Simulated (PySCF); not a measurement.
Molfile (atoms numbered from 1):
```
C5H13GeN
     RDKit          3D

 20 20  0  0  0  0  0  0  0  0999 V2000
    3.1449    0.6963    0.1557 N   0  0  0  0  0  0  0  0  0  0  0  0
    2.1361   -0.2993    0.4898 C   0  0  0  0  0  0  0  0  0  0  0  0
    0.5882   -0.3499   -0.7357 Ge  0  0  0  0  0  4  0  0  0  0  0  0
   -0.5345    1.2723   -0.6071 C   0  0  0  0  0  0  0  0  0  0  0  0
   -1.9605    0.7093   -0.5460 C   0  0  0  0  0  0  0  0  0  0  0  0
   -1.9737   -0.5848    0.2747 C   0  0  0  0  0  0  0  0  0  0  0  0
   -0.9089   -1.5504   -0.2615 C   0  0  0  0  0  0  0  0  0  0  0  0
    3.4980    0.5445   -0.7875 H   0  0  0  0  0  0  0  0  0  0  0  0
    2.7383    1.6302    0.1548 H   0  0  0  0  0  0  0  0  0  0  0  0
    1.7709   -0.1151    1.5141 H   0  0  0  0  0  0  0  0  0  0  0  0
    2.6060   -1.2964    0.5220 H   0  0  0  0  0  0  0  0  0  0  0  0
    1.1325   -0.5819   -2.1681 H   0  0  0  0  0  0  0  0  0  0  0  0
   -0.2856    1.8029    0.3282 H   0  0  0  0  0  0  0  0  0  0  0  0
   -0.3955    1.9830   -1.4342 H   0  0  0  0  0  0  0  0  0  0  0  0
   -2.6742    1.4429   -0.1347 H   0  0  0  0  0  0  0  0  0  0  0  0
   -2.3073    0.4817   -1.5703 H   0  0  0  0  0  0  0  0  0  0  0  0
   -2.9783   -1.0404    0.2725 H   0  0  0  0  0  0  0  0  0  0  0  0
   -1.7495   -0.3387    1.3286 H   0  0  0  0  0  0  0  0  0  0  0  0
   -1.2633   -2.0629   -1.1705 H   0  0  0  0  0  0  0  0  0  0  0  0
   -0.6348   -2.3286    0.4662 H   0  0  0  0  0  0  0  0  0  0  0  0
  1  2  1  0
  2  3  1  0
  3  4  1  0
  4  5  1  0
  5  6  1  0
  6  7  1  0
  7  3  1  0
  1  8  1  0
  1  9  1  0
  2 10  1  0
  2 11  1  0
  3 12  1  0
  4 13  1  0
  4 14  1  0
  5 15  1  0
  5 16  1  0
  6 17  1  0
  6 18  1  0
  7 19  1  0
  7 20  1  0
M  END
```

Geometry: PBE0-D3(BJ)/def2-SVP; GIAO shifts from PySCF 2.14, gas phase, non-relativistic, averaged over equivalent atoms.

At B97-2/pcSseg-1 (208 basis functions, 71 s wall time on 1 thread of an Arm Neoverse N1, shared host):
```
  atoms  δ (ppm)
     N1     27.1
     C2     33.6
  C5/C6     31.2
  C4/C7     12.1
    Ge3    -32.4
    H12     3.98
H10/H11     2.49
H15/H18     1.48
H16/H17     1.47
H14/H19     0.86
H13/H20     0.58
  H8/H9    -0.08
```

Shifts are taken against calculated references (same method and geometry level): 15N (262.91 ppm) against NH3; TMS for 13C (183.69 ppm) and 1H (31.38 ppm); 73Ge (1321.30 ppm) against GeMe4.

Q: Estimate the result of repeating the calculation with PBE0/pcSseg-1.

A: 
```tsv
atoms	δ at PBE0/pcSseg-1	change
N1	27.1	+0.0
C2	33.0	-0.6
C5/C6	31.0	-0.2
C4/C7	11.6	-0.5
Ge3	-33.0	-0.6
H12	4.03	+0.05
H10/H11	2.50	+0.01
H15/H18	1.48	+0.00
H16/H17	1.46	-0.01
H14/H19	0.86	+0.00
H13/H20	0.58	+0.00
H8/H9	-0.11	-0.03
```

Scale: 15N (σ = 265.67 ppm) against NH3; 13C (σ = 184.41 ppm) and 1H (σ = 31.27 ppm) vs TMS; GeMe4 for 73Ge (σ = 1330.28 ppm) (reference shieldings calculated alike).

The largest change is at C2 (sp3 CH2 bonded to Ge and N). Cost: 208 basis functions, 62 s wall time on 1 thread of an Arm Neoverse N1, shared host. The order of the carbon signals is the same at both levels.

Relativistic effects, spin–orbit coupling among them, are left out; they matter for Ge and for the light atoms bonded to it. Experimental scales use liquid or dissolved standards, which lie at an offset from isolated NH3 (liquid NH3: subtract about 20 ppm).
